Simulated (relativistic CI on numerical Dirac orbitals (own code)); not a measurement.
# Sensitivity of the levels of Th⁴⁺ to α and to the nuclear radius

Calculated at this level of theory: Dirac-Coulomb-Breit CI, separate exchange-only KLI orbitals for each configuration, valence Slater integrals scaled by 0.85, P86 correlation energy added to each configuration, derivatives by finite differences, QED left out (own radial code, finite nucleus).

Configuration list (outside the closed core [Xe] 4f14 5d10): 6s²6p⁶, 6s²6p⁵6d, 6s²6p⁵5f, 6s²6p⁵6f, 6s²6p⁵7s, 6s6p⁶6d. Double excitations out of closed p, d and f shells are left out; levels of such configurations are missing from the list, as are those of other unlisted configurations, and high levels can miss mixing partners.

With x = (α/α₀)² − 1 an excitation energy changes as ω = ω₀ + qx; K = 2q/ω₀ is the relative enhancement. Terms are leading LS components, so labels can repeat. The field-shift factor is F = δν/δ⟨r²⟩ for the transition from the lowest level.

Lowest level 6s²6p⁶ ¹S0.

```csv
Level,ω₀ (cm⁻¹),q (cm⁻¹),K,F (GHz/fm²)
6s²6p⁵5f ³D1,138050,39560,0.573,-13.7
6s²6p⁵5f ³D2,142973,41300,0.578,-13.1
6s²6p⁵5f ³G4,146320,39960,0.546,-12
6s²6p⁵5f ³G5,147113,41450,0.563,-9.76
6s²6p⁵5f ³D3,149693,42300,0.565,-11.9
6s²6p⁵5f ¹F3,152578,41400,0.543,-11.3
6s²6p⁵5f ³F4,157481,42040,0.534,-9.56
6s²6p⁵5f ¹D2,161958,43360,0.535,-11.3
6s²6p⁵6d ³P°0,162330,402.8,0.00496,22
6s²6p⁵6d ³P°1,166169,1323,0.0159,23.6
6s²6p⁵6d ³F°3,172779,761.5,0.00881,21.7
6s²6p⁵6d ³P°2,172896,1908,0.0221,26
6s²6p⁵6d ³F°4,173958,4596,0.0528,24.1
```

At this charge configurations can still be misplaced by up to about 7 % of their energy. Levels and lines within the n = 5 or 6 shells can be off by up to 10 % or somewhat more, and those that change n by about 2 %, since core polarisation is missing. Levels that differ in their count of f electrons can be misplaced by several ten thousand cm⁻¹, since the correlation energy of f electrons is missing or only estimated; rates across such gaps can be off by orders of magnitude.
